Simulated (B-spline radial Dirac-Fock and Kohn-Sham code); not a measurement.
The free dubnium atom: differential elastic cross section for electrons at 1.43 keV

Model: relativistic (Dirac) partial waves in the static field of the Dirac-Fock atom with Furness-McCarthy exchange, without polarisation or absorption potentials. Program: an atomic code on a B-spline grid.

| θ (°) | dσ/dΩ (a₀²/sr) | Sherman function |
| --- | --- | --- |
| 0 | 246 | 0.000 |
| 0.5 | 242 | 0.000 |
| 1 | 233 | 0.000 |
| 2 | 199 | 0.000 |
| 4 | 116 | 0.001 |
| 8 | 29.8 | 0.001 |
| 12 | 9.68 | -0.001 |
| 16 | 4.06 | -0.010 |
| 24 | 1.30 | -0.029 |
| 32 | 0.649 | 0.017 |
| 45 | 0.342 | 0.118 |
| 60 | 0.100 | -0.187 |
| 75 | 0.136 | -0.068 |
| 90 | 0.159 | 0.230 |
| 105 | 0.00420 | 0.536 |
| 120 | 0.185 | -0.224 |
| 135 | 0.215 | -0.104 |
| 150 | 0.00776 | -0.489 |
| 165 | 0.531 | -0.019 |
| 180 | 1.08 | 0.000 |

The total elastic cross section is 10.3 a₀², the first transport cross section 2.15 a₀² and the second, weighted with (3/2) sin²θ, 2.16 a₀². The mean deflection is ⟨1 − cos θ⟩ = 0.209, and 8.8 % of the collisions scatter beyond 90°.

On this grid of angles the cross section has minima near 60°, 105°, 150°, from interference among the few low partial waves with large phase shifts.

Phase shifts modulo π (rad) for κ = −1 to −5: -0.425, 0.307, 1.342, -0.742, 0.533.

Values without a named source are computed, but for edge energies of neutral atoms, which are taken from tables.
